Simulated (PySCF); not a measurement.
Match the calculated data to a structure.

| technique | computed result |
| --- | --- |
| NMR, other nuclei | isotropic shieldings of nuclei other than C and H, by class: 236 (1 N), 311 (1 F), 314 (1 F), 395 (1 Si), 472 (1 Si), 486 (1 Si) ppm [GIAO PBE0/pcSseg-1] |
| Dipole | 2.15 D [PBE0/pcSseg-1] |
| Rotational structure | rotational constants A, B, C: 1.787, 0.395, 0.380 GHz [GFN2-xTB] |
| 1H NMR | chemical shifts (computed TMS as zero) by class: 5.43 (1 H), 5.21 (1 H), 4.91 (1 H), 3.62 (1 H), 3.43 (1 H), 3.42 (3 H), 2.72 (1 H), 1.22 (3 H), -0.44 (1 H) ppm [GIAO PBE0/pcSseg-1] |
| 13C NMR | chemical shifts (computed TMS as zero) by class: 128.2 (1 C), 57.6 (1 C), 21.3 (1 C) ppm [GIAO PBE0/pcSseg-1] |

Electronic properties: PySCF, gas phase, density fitting. Levels stand in brackets. One conformer (not necessarily the lowest) at the GFN2-xTB geometry, without solvent, vibrations or thermal averaging. GFN2-xTB frequencies show an imaginary mode (30i cm⁻¹), so this geometry is no minimum at that level. NMR classes are plain means over equivalent atoms (diastereotopic ones count apart unless rotation or inversion swaps them), as if these changed places fast.

Question: Which candidate is it?
A. `F[SiH](F)/C=C/CN[SiH3]`
B. `C[C@@H](N[SiH2][SiH2][SiH3])C(F)F`
C. `FC(F)/C=C/CCN[SiH3]`
D. `C[C@H](C[SiH](F)F)N([SiH3])[SiH3]`

Answer: B. It is `C[C@@H](N[SiH2][SiH2][SiH3])C(F)F`. Numbering: `[CH3:1][C@@H:2]([NH:3][SiH2:4][SiH2:5][SiH3:6])[CH:7]([F:8])[F:9]`. Its formula, C3H13F2NSi3, gives 0 degrees of unsaturation, so no ring and no π bond. 3 carbons fall into 3 classes; from least to most shielded: CHF2 carbon [C7] (128.2 ppm), sp3 carbon bound to nitrogen [C2] (57.6 ppm), methyl carbon [C1] (21.3 ppm). Hydrogen classes from least to most shielded: 1 H on a CHF2 carbon, C7 (5.43 ppm), 1 H on an SiH2 silicon, Si4 (5.21 ppm), 1 H on an SiH2 silicon, Si4 (4.91 ppm), 1 H on an SiH2 silicon, Si5 (3.62 ppm), 1 H on an SiH2 silicon, Si5 (3.43 ppm), 3 H on an SiH3 silicon, Si6 (3.42 ppm), 1 H on an sp3 carbon bound to nitrogen, C2 (2.72 ppm), 3 H on a methyl carbon, C1 (1.22 ppm, a mean of values up to 0.8 ppm apart in this geometry), 1 H on a silicon-bound nitrogen, N3 (-0.44 ppm). The other shieldings belong to: 236 ppm, silicon-bound nitrogen [N3]; 311 ppm, fluorine of a CF2 group [F8]; 314 ppm, fluorine of a CF2 group [F9]; 395 ppm, SiH2 silicon [Si4]; 472 ppm, SiH3 silicon [Si6]; 486 ppm, SiH2 silicon [Si5]. The optimised geometry has point group C1 and is an asymmetric top.

The others, at the same levels:
- `C[C@H](C[SiH](F)F)N([SiH3])[SiH3]` fails: its computed 13C shifts are 51.4 (1 C), 30.0 (1 C), 26.7 (1 C) ppm, 1H shifts are 5.12 (1 H), 4.66 (6 H), 3.21 (1 H), 1.29 (3 H), 1.24 (1 H), 1.18 (1 H) ppm and rotational constant A is 1.279 GHz (against 1.787 GHz).
- `F[SiH](F)/C=C/CN[SiH3]` fails: it has 9 hydrogens where the 1H data count 13; its computed 13C shifts are 164.6 (1 C), 121.6 (1 C), 52.7 (1 C) ppm, 1H shifts are 6.86 (1 H), 5.94 (1 H), 5.13 (1 H), 4.69 (3 H), 3.71 (2 H), 0.00 (1 H) ppm and rotational constant A is 3.001 GHz (against 1.787 GHz).
- `FC(F)/C=C/CCN[SiH3]` fails: it has 11 hydrogens where the 1H data count 13; its computed 13C shifts are 141.5 (1 C), 132.4 (1 C), 119.3 (1 C), 50.7 (1 C), 43.9 (1 C) ppm, 1H shifts are 6.56 (1 H), 6.34 (1 H), 5.82 (1 H), 4.70 (3 H), 2.97 (2 H), 2.30 (2 H), -0.14 (1 H) ppm and rotational constant A is 3.432 GHz (against 1.787 GHz).

Each candidate is one conformer, not necessarily the lowest. Dipoles, sizes and rotational constants follow the conformer. The torsions of the flexible species, by atom-mapped SMILES:
- `[CH3:1][C@@H:2]([NH:3][SiH2:4][SiH2:5][SiH3:6])[CH:7]([F:8])[F:9]`: C1–C2–N3–Si4 -159°, C2–N3–Si4–Si5 45°, N3–Si4–Si5–Si6 161°, C1–C2–C7–F8 56°
- `[CH3:1][C@H:2]([CH2:3][SiH:4]([F:5])[F:6])[N:7]([SiH3:8])[SiH3:9]`: C1–C2–C3–Si4 175°, C2–C3–Si4–F5 -168°, C1–C2–N7–Si8 68°
- `[F:1][SiH:2]([F:3])/[CH:4]=[CH:5]/[CH2:6][NH:7][SiH3:8]`: F1–Si2–C4–C5 128°, C4–C5–C6–N7 0°, C5–C6–N7–Si8 -86°
- `[F:1][CH:2]([F:3])/[CH:4]=[CH:5]/[CH2:6][CH2:7][NH:8][SiH3:9]`: F1–C2–C4–C5 128°, C4–C5–C6–C7 119°, C5–C6–C7–N8 -178°, C6–C7–N8–Si9 84°

Run times: 5 timed runs behind this (inputs of 17 to 22 atoms) took 25 s to 2.9 min of wall time each (median 87 s), on one thread of various Arm Neoverse and Intel Xeon processors. The hosts were shared, so the times are rough.
